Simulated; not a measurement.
Species: Hs+. Configuration: [Rn] 5f14 6d5 7s2. All-electron calculation, scalar-relativistic Kohn-Sham, LDA (Slater exchange, Perdew-Wang correlation), spin-polarised, spherical densities, point nucleus; open shells are filled with parallel spins first (spin-orbit coupling, left out, can overturn this in heavy ions). Program: a radial shooting solver on a logarithmic mesh with Libxc functionals.

Radial electron density D(r) = 4 pi r^2 rho(r):

| r (bohr) | D(r) (e/bohr) | spin D(r) |
|---|---|---|
| 0.0008689 | 48.84 | -0.00000665 |
| 0.001012 | 57.00 | -0.00000824 |
| 0.001187 | 66.67 | -0.0000105 |
| 0.001382 | 76.88 | -0.0000134 |
| 0.001622 | 88.62 | -0.0000177 |
| 0.001888 | 100.5 | -0.0000237 |
| 0.002216 | 113.6 | -0.0000329 |
| 0.002579 | 126.1 | -0.0000459 |
| 0.003027 | 138.7 | -0.0000667 |
| 0.003524 | 149.5 | -0.0000964 |
| 0.004135 | 158.8 | -0.000143 |
| 0.004814 | 164.8 | -0.000210 |
| 0.005649 | 167.4 | -0.000311 |
| 0.006576 | 166.1 | -0.000446 |
| 0.007717 | 161.1 | -0.000635 |
| 0.008984 | 154.0 | -0.000854 |
| 0.01054 | 146.2 | -0.00109 |
| 0.01227 | 141.5 | -0.00123 |
| 0.01429 | 142.2 | -0.00107 |
| 0.01677 | 151.2 | -0.000177 |
| 0.01952 | 167.7 | 0.00210 |
| 0.02291 | 190.3 | 0.00722 |
| 0.02667 | 210.7 | 0.0163 |
| 0.0313 | 222.9 | 0.0326 |
| 0.03643 | 220.6 | 0.0560 |
| 0.04275 | 204.8 | 0.0892 |
| 0.04977 | 186.1 | 0.125 |
| 0.05841 | 176.7 | 0.158 |
| 0.068 | 185.5 | 0.169 |
| 0.0798 | 207.2 | 0.145 |
| 0.0929 | 221.3 | 0.0843 |
| 0.109 | 211.5 | 0.00854 |
| 0.1269 | 181.6 | -0.0238 |
| 0.1489 | 153.3 | 0.0337 |
| 0.1734 | 150.0 | 0.162 |
| 0.2035 | 165.1 | 0.273 |
| 0.2369 | 168.9 | 0.244 |
| 0.278 | 142.8 | 0.0862 |
| 0.3236 | 102.7 | -0.00249 |
| 0.3767 | 73.80 | 0.146 |
| 0.4421 | 66.06 | 0.476 |
| 0.5146 | 67.81 | 0.623 |
| 0.6039 | 63.54 | 0.373 |
| 0.7031 | 51.91 | -0.0128 |
| 0.8251 | 38.33 | -0.0187 |
| 0.9605 | 28.23 | 0.650 |
| 1.127 | 20.46 | 1.83 |
| 1.312 | 14.70 | 2.86 |
| 1.54 | 9.985 | 3.35 |
| 1.793 | 6.778 | 3.15 |
| 2.104 | 4.488 | 2.44 |
| 2.449 | 2.959 | 1.63 |
| 2.874 | 1.759 | 0.883 |
| 3.346 | 0.9407 | 0.406 |
| 3.926 | 0.4031 | 0.141 |
| 4.571 | 0.1450 | 0.0390 |
| 5.364 | 0.03780 | 0.00693 |
| 6.245 | 0.007878 | 0.000801 |
| 7.328 | 0.001066 | 0.0000150 |
| 8.531 | 0.0001094 | -0.00000779 |

D(r) has 5 maxima, at r = 0.00579, 0.0328, 0.0952, 0.226, 0.519 bohr, and minima at 0.0131, 0.0584, 0.164, 0.439 bohr, inside which lie 1.79, 10.55, 30.36, 63.02 electrons.

The calculation behind this needed 0.51 s of wall time on one thread (processor not recorded).
